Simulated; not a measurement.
The nobelium ion No28+, 74 electrons, occupied as [Kr] 4d10 4f14 5s2 5p5 5d6 6d1 (not the ground configuration). Calculated with a radial shooting solver on a logarithmic mesh with Libxc functionals: Dirac Kohn-Sham, PBE, spin-unpolarised, spherical densities, point nucleus; open shells fill j = l - 1/2 first.

Radial electron density D(r) = 4 pi r^2 rho(r):

```
   r/bohr * D(r) (the largest magnitude, 202, reaches the edge; | marks zero)
 0.001319 |               *
 0.001511 |                 *
 0.001745 |                    *
 0.001999 |                       *
 0.002309 |                          *
 0.002645 |                             *
 0.003055 |                                 *
   0.0035 |                                    *
 0.004042 |                                       *
  0.00463 |                                         *
 0.005348 |                                            *
 0.006127 |                                             *
 0.007075 |                                             *
 0.008106 |                                             *
 0.009362 |                                            *
  0.01073 |                                          *
  0.01239 |                                        *
  0.01419 |                                       *
  0.01639 |                                       *
  0.01878 |                                        *
  0.02169 |                                           *
  0.02484 |                                               *
  0.02869 |                                                   *
  0.03287 |                                                      *
  0.03796 |                                                      *
  0.04349 |                                                    *
  0.05023 |                                                *
  0.05755 |                                             *
  0.06646 |                                            *
  0.07614 |                                               *
  0.08794 |                                                   *
   0.1007 |                                                      *
   0.1164 |                                                   *
   0.1333 |                                             *
    0.154 |                                     *
   0.1764 |                                  *
   0.2037 |                                    *
   0.2334 |                                       *
   0.2695 |                                      *
   0.3088 |                                 *
   0.3566 |                        *
   0.4086 |                 *
   0.4718 |             *
   0.5406 |           *
   0.6243 |        *
   0.7153 |     *
    0.826 |  *
   0.9464 | *
    1.093 |*
    1.252 *
    1.446 *
    1.657 *
    1.913 *
    2.192 *
    2.532 *
```

D(r) has 4 maxima, at r = 0.00708, 0.0359, 0.102, 0.247 bohr, and minima at 0.0155, 0.0633, 0.179 bohr, inside which lie 2.14, 10.75, 30.29 electrons.

Cost: the calculation behind this needed 0.22 s (wall time) on one thread (processor not recorded).
